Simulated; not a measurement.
Reactions of `C[SiH2][Se]C`.

Program: an electronic-structure code. Geometries: PBE0-D4/def2-TZVP. ΔE: electronic, gas phase. CBS: MP2 limit from def2 TZ/QZ plus the TZ coupled-cluster correction, frozen cores. DFT in def2-TZVPP. For Se outer-core shells are correlated without core-valence functions, which leaves a few kJ/mol of doubt a bond. Scalar relativity is left out up to krypton. Each species was taken in one conformer, which may not be the lowest.

| reaction | CCSD(T)/CBS(def2) (eV) |
| --- | --- |
| `C[SiH2][Se]C` + `C[Se][Al]([F])[F]` → `C[SiH2][Se][Se]C` + `[CH3][Al]([F])[F]` | 0.33 |
| `C[SiH2][Se]C` + `O[SiH](O)N[SiH2]Cl` → `C[SiH2]N[SiH](O)O` + `C[Se][SiH2]Cl` | 0.12 |
| `C[SiH2][Se]C` + `C[CH2][AlH][AlH2]` → `C[SiH2][AlH][AlH2]` + `CC[Se]C` | ? |
| `C[SiH2][Se]C` + `BBC(C)=O` → `C[Se]C(C)=O` + `BB[SiH2]C` | 0.77 |
| `C[SiH2][Se]C` + `[BH2][AlH][OH]` → `[BH2][AlH][O][SiH2]C` + `C[SeH]` | ? |
| `C[SiH2][Se]C` + `CCC(O)(O)F` → `CC[Se][SiH2]C` + `CC(O)(O)F` | -0.09 |
| `C[SiH2][Se]C` + `C=CC=S` → `C=C[Se][SiH2]C` + `CC=S` | 0.20 |

(1) Fill in the missing values. (Estimate.)

Largest T1 diagnostic: 0.019, for `BBC(C)=O`.

Answers

(1) The program gave: `C[SiH2][Se]C` + `C[CH2][AlH][AlH2]` → `C[SiH2][AlH][AlH2]` + `CC[Se]C`: +0.88 eV; `C[SiH2][Se]C` + `[BH2][AlH][OH]` → `[BH2][AlH][O][SiH2]C` + `C[SeH]`: -0.50 eV.

Wall times of runs on species here: PBE0-D4/def2-TZVP vibrational analysis (14 runs), 28 s to 4.2 min each. They ran on 2 to 4 threads of Arm Neoverse V1 or Intel Xeon Platinum 8581C (where recorded), plus one NVIDIA H100 GPU for one of the runs. Some shared hosts and GPUs; development build.
